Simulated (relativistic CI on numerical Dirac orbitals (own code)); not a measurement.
Calculated at this level of theory: Dirac-Coulomb-Breit CI, orbitals from a KLI potential per configuration, model QED, unscaled Slater integrals (own radial code, finite nucleus).

The strongest absorption lines from the ground level of an ion, among the configurations computed and to levels below about 8800 eV (vacuum wavelength in Å, gf): 1.4175 (0.035), 1.4351 (0.031), 1.6215 (0.071), 1.6623 (0.071), 2.2132 (0.2), 2.3716 (0.27), 10.976 (0.76), 57.282 (0.065).

Q: Which ion is it?
A. Ac78+
B. Bi72+
C. Ir66+
D. Ac80+

A: A. Ac78+ has 11 electrons and the ground level 3s ²S1/2; the strongest line goes to 3p ²P°3/2. The pattern of lines fixes the number of electrons, and along that sequence the line energies rise steadily with the charge (about as its square where n changes within one kind of shell, about linearly where n is kept but much faster in heavy ions where fine structure, which grows about as Z⁴, sets the gap, and irregularly where shells cross), which fixes Z. Configurations outside the model, such as inner-shell arrays, can give stronger lines. At this charge energies of transitions that change n are usually good to better than 1 %, and those within a shell (Δn = 0) to a few per cent.

Timing: the run behind this took 1.1 s on one thread (processor not recorded).
